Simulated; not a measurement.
Values are calculated unless marked as measured or tabulated.
Question: Code: a radial shooting solver on a logarithmic mesh with Libxc functionals. Model: scalar-relativistic Kohn-Sham, LB94 model potential, spin-polarised, spherical densities, finite nucleus; open shells are filled with parallel spins first (spin-orbit coupling, left out, can overturn this in heavy ions); Fermi nuclear charge, rms radius of each element as measured or else 0.836 A^(1/3) + 0.57 fm. Response by self-consistent Sternheimer equations with the Hartree and adiabatic LDA kernel, the relativistic mass of each level held fixed and spin-orbit coupling left out. For heavy and open-shell atoms this level of theory can miss by tens of per cent. Estimate the static dipole polarisabilities of Sb+ ([Kr] 4d10 5s2 5p2) and Fr ([Rn] 7s1) and the C6 coefficients of the three pairs.

Answer: alpha = 23.02 and 190.0 bohr^3; C6 = 182.9 (Sb+-Sb+), 584.5 (Sb+-Fr), 2651 (Fr-Fr) hartree bohr^6.

Of two timed runs behind this, the shorter took 2.7 s of wall time and the longer 4.4 s, on one thread (processor not recorded).
